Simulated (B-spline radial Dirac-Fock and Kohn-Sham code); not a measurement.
**Magnetic form factor of the 4d shell of Bk⁵⁵⁺**

System: Bk⁵⁵⁺ in the configuration [Kr] 4d6.

Input of the calculation (task.json; shells as n, l, electrons):

```json
{"items": [{
  "Z": 97,
  "q": 55,
  "cfg": [[1, 0, 2], [2, 0, 2], [2, 1, 6], [3, 0, 2], [3, 1, 6], [3, 2, 10], [4, 0, 2], [4, 1, 6], [4, 2, 6]],
  "A": 247,
  "rrms": 5.8153,
  "do": ["scatter"],
  "s": [0.0, 0.05, 0.07, 0.08, 0.1, 0.13, 0.16, 0.2, 0.25, 0.32, 0.4, 0.49, 0.62, 0.77, 0.96, 1.2, 1.5, 1.88, 2.35, 2.93, 3.66, 4.57, 5.71],
  "pz": [0, 0.1, 0.2, 0.3, 0.4, 0.5, 0.6, 0.8, 1.0, 1.2, 1.4, 1.6, 1.8, 2.0, 2.5, 3.0, 4.0, 5.0, 7.0, 10.0, 15.0, 20.0, 30.0, 40.0, 60.0, 100.0],
  "hv_scatter": [1000, 8047.8, 17479.3, 20000, 50000, 100000, 200000, 1000000]
}]}
```

Launch: `python xray_run.py task.json out`

Model: Dirac-Fock densities. Program: a radial B-spline solver. ⟨j_K⟩ is the integral of the 4d radial density with the spherical Bessel function j_K(4πsr), s = sin θ/λ.

| s (Å⁻¹) | ⟨j0⟩ | ⟨j2⟩ | ⟨j4⟩ |
| --- | --- | --- | --- |
| 0 | 1.0000 | 0.0000 | 0.0000 |
| 0.05 | 0.9982 | 0.0007 | 0.0000 |
| 0.07 | 0.9966 | 0.0014 | 0.0000 |
| 0.08 | 0.9955 | 0.0018 | 0.0000 |
| 0.1 | 0.9930 | 0.0028 | 0.0000 |
| 0.13 | 0.9882 | 0.0047 | 0.0000 |
| 0.16 | 0.9821 | 0.0071 | 0.0000 |
| 0.2 | 0.9722 | 0.0111 | 0.0000 |
| 0.25 | 0.9569 | 0.0171 | 0.0001 |
| 0.32 | 0.9302 | 0.0275 | 0.0003 |
| 0.4 | 0.8928 | 0.0420 | 0.0007 |
| 0.49 | 0.8430 | 0.0608 | 0.0015 |
| 0.62 | 0.7594 | 0.0914 | 0.0035 |
| 0.77 | 0.6511 | 0.1286 | 0.0078 |
| 0.96 | 0.5071 | 0.1731 | 0.0168 |
| 1.2 | 0.3340 | 0.2155 | 0.0340 |
| 1.5 | 0.1605 | 0.2360 | 0.0627 |

Radial moments of the shell: ⟨r²⟩ = 0.09545, ⟨r⁴⟩ = 0.01330, ⟨r⁶⟩ = 0.002424 in powers of bohr.
